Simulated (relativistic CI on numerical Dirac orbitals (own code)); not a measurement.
## Calculated levels, At⁷⁸⁺

Method of calculation: Dirac-Coulomb-Breit CI, orbitals from a KLI potential per configuration, model QED (radiative potential, 1s self-energy scaled to tabulated hydrogen-like ionisation energies), unscaled Slater integrals (own radial code, finite nucleus).

CI space (outside the closed core 1s2): 2s²2p³, 2s2p⁴, 2p⁵, 2s²2p²3s, 2p⁴3s, 2s²2p²3p, 2p⁴3p, 2p⁴3d, 2s²2p²3d, 2s2p³3s, 2s2p³3p, 2s2p³3d, 2s²2p²4s, 2s²2p²4p, 2s²2p²4d, 2s²2p²4f, 2s²2p3s², 2s²2p3s3p, 2s²2p3s3d, 2s²2p²5s, 2s2p³4s, 2s²2p3p², 2s²2p²5p, 2s²2p²5d, 2s²2p²5f, 2s²2p²5g, 2s2p³4p, 2s²2p3p3d, 2s2p³4d, 2s2p³4f, 2s2p²3s², 2s²2p3d², 2s2p²3s3p, 2s2p²3s3d, 2s2p²3p², 2s2p²3p3d. Levels of other configurations are missing.

The lowest level is 2s²2p³ ²P°3/2, with 49 % of that term; Hund's rules for 2s²2p³ give ⁴S° with J = 3/2, of which the calculation keeps J, while another term leads.

```csv
No.,Configuration,Term,J,E (10³ cm⁻¹),%,Next component (%),Lifetime (s)
1,2s²2p³,²P°,3/2,0,49,27 ²D°,
2,2s²2p³,⁴S°,3/2,21610,55,44 ²D°,5.83e-12
3,2s²2p³,²D°,5/2,21793,100,,3.31e-11
4,2s²2p³,²P°,1/2,22338,100,,1.08e-11
5,2s2p⁴,⁴P,5/2,25141,69,31 ²D,8.23e-14
6,2s2p⁴,²S,1/2,26195,66,24 ⁴P,2.36e-14
7,2s2p⁴,²P,3/2,26206,53,34 ²D,1.24e-14
8,2s²2p³,²P°,3/2,44017,50,28 ²D°,1.79e-12
9,2s2p⁴,⁴P,3/2,47040,86,10 ²D,2.53e-14
10,2s2p⁴,²D,5/2,47393,69,31 ⁴P,2.55e-14
11,2s2p⁴,²P,1/2,48085,65,34 ⁴P,1.03e-14
12,2s2p⁴,²D,3/2,48132,56,43 ²P,1.05e-14
13,2p⁵,²P°,3/2,52031,99,,8.48e-15
14,2s2p⁴,⁴P,1/2,69902,41,34 ²S,1.22e-14
15,2p⁵,²P°,1/2,73947,100,,6.29e-15
16,2s²2p²3s,⁴P,1/2,93502,45,32 ²S,2.11e-15
17,2s²2p²3p,²P°,1/2,94573,47,38 ⁴D°,1.48e-13
18,2s²2p²3p,²P°,3/2,101083,36,19 ⁴D°,1.01e-13
19,2s²2p²3d,²D,3/2,101926,43,32 ⁴F,2.16e-15
20,2s²2p²3d,²D,5/2,103597,37,18 ⁴D,3.80e-16
21,2s²2p²3s,⁴P,3/2,115303,88,10 ²P,3.39e-15
22,2s²2p²3s,²P,1/2,115404,67,33 ⁴P,1.53e-15
23,2s²2p²3s,²D,5/2,115459,66,34 ⁴P,3.02e-15
24,2s²2p²3s,²D,3/2,115530,64,35 ²P,1.62e-15
25,2s²2p²3p,⁴P°,1/2,116354,49,28 ⁴D°,2.33e-13
26,2s²2p²3p,⁴D°,3/2,116402,54,23 ²D°,1.98e-13
27,2s²2p²3p,²F°,5/2,116503,51,30 ²D°,1.57e-13
28,2s²2p²3p,²P°,3/2,116963,43,25 ²D°,9.86e-14
29,2s2p³3s,⁴P°,5/2,118439,49,25 ⁶S°,4.17e-15
30,2s2p³3s,²P°,3/2,118733,36,24 ⁴S°,1.79e-15
```

Energies count from the lowest computed level; ° marks odd parity; lifetimes are radiative, by E1, M1, E2, M2 decay to levels of this space only.

The mean weight of the leading LS term, summed over parents, in these 30 levels is 61 %, and that of the leading jj configuration (from the same eigenvectors) 100 %, so jj coupling describes them better and the LS labels are nominal.

At this charge energies of transitions that change n are usually good to better than 1 %, and those within a shell (Δn = 0) to a few per cent.

LS names give the leading component of a level, which can be under half, so a name can repeat, a term be missing and a line seem to break the LS rules.

Timing: the run behind this needed 2.7 s on one thread (processor not recorded).
